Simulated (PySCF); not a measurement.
Constitutional and geometric isomers with formula C3H4O. Isolated molecules, 0 K electronic values unless said otherwise. One relaxed conformer stands for each flexible species; it need not be the lowest. Strings in code marks are SMILES.

The HOMO–LUMO gap from two functionals at the same geometries (M06-2X/def2-TZVP), both in PySCF: PBE-D3(BJ)/def2-TZVP and B3LYP-D3(BJ)/def2-TZVP. B3LYP has the VWN-RPA correlation part, as in Gaussian. 

```csv
species,PBE-D3(BJ)/def2-TZVP (eV),B3LYP-D3(BJ)/def2-TZVP (eV)
`C#COC`,5.99,7.70
`CC#CO`,5.11,6.70
`CC1OC=1`,3.05,5.08
`OC1=CC1` (H–O–C–C torsion 180°),5.29,6.78
```

Over these rows, drawn at random from the members with no instability flagged (it was tested for open shells, ions and some series alone), PBE minus B3LYP-D3(BJ): mean -1.70 eV, from -2.03 eV to -1.49 eV.
